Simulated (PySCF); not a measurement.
Isomers of C6H9PSi.

All values: PBE0/pcSseg-1 (PySCF) at GFN2-xTB geometries, gas phase, one conformer each.

Question: Rank by dipole moment, highest first.
A. `Cc1cc([SiH3])ccp1`
B. `[SiH3:1][PH:2][c:3]1[cH:4][cH:5][cH:6][cH:7][cH:8]1` with Si1–P2–C3–C4 -103°
C. `Cc1cpcc([SiH3])c1`

Answer: C (1.88 D), B (1.27 D), A (1.06 D).

Question: Rank by the highest Hirshfeld charge on any atom, highest value first.
A. `[SiH3:1][PH:2][c:3]1[cH:4][cH:5][cH:6][cH:7][cH:8]1` with Si1–P2–C3–C4 -103°
B. `Cc1cccc([SiH3])p1`
C. `Cc1cpcc([SiH3])c1`

Answer: C (+0.314 e), B (+0.298 e), A (+0.252 e).

Question: Rank by the lowest IAO charge on any atom, highest value first.
A. `[SiH3:1][PH:2][c:3]1[cH:4][cH:5][cH:6][cH:7][cH:8]1` with Si1–P2–C3–C4 -103°
B. `CC1=PC([SiH3])=CC=C1`
C. `Cc1cc([SiH3])ccp1`
D. `[CH:1]#[C:2][P:3]1[CH2:4][CH:5]=[C:6]([SiH3:7])[CH2:8]1` with C2–P3–C4–C5 78°, P3–C4–C5–C6 14°, C5–C6–C8–P3 -14°, C2–P3–C8–C6 -78°

Answer: A (-0.183 e), C (-0.422 e), D (-0.444 e), B (-0.485 e).

All values together:

```tsv
SMILES	μ (D)	HOMO (eV)	LUMO (eV)	lowest IAO charge (e)	highest IAO charge (e)	lowest Hirshfeld charge (e)	highest Hirshfeld charge (e)
Cc1cpcc([SiH3])c1	1.88	-7.10	-1.57	-0.426 (C)	+0.605 (Si)	-0.114 (C)	+0.314 (Si)
Cc1cccc([SiH3])p1	1.97	-7.03	-1.61	-0.485 (C)	+0.607 (Si)	-0.147 (C)	+0.298 (Si)
Cc1cc([SiH3])ccp1	1.06	-7.05	-1.65	-0.422 (C)	+0.605 (Si)	-0.121 (C)	+0.314 (Si)
C#CP1CC=C([SiH3])C1	1.04	-6.89	-0.39	-0.444 (C)	+0.605 (Si)	-0.115 (C)	+0.308 (Si)
[SiH3]Pc1ccccc1	1.27	-6.63	-0.59	-0.183 (C)	+0.423 (Si)	-0.075 (H)	+0.252 (Si)
```

Conformers: `[CH:1]#[C:2][P:3]1[CH2:4][CH:5]=[C:6]([SiH3:7])[CH2:8]1` with C2–P3–C4–C5 78°, P3–C4–C5–C6 14°, C5–C6–C8–P3 -14°, C2–P3–C8–C6 -78°; `[SiH3:1][PH:2][c:3]1[cH:4][cH:5][cH:6][cH:7][cH:8]1` with Si1–P2–C3–C4 -103°.

Run times: 5 timed runs behind this (PBE0/pcSseg-1 NMR shielding; inputs of 17 atoms) took 26 to 94 s of wall time each (median 63 s), on one thread of various Arm Neoverse and Intel Xeon processors (where recorded). Some hosts were shared with other jobs.
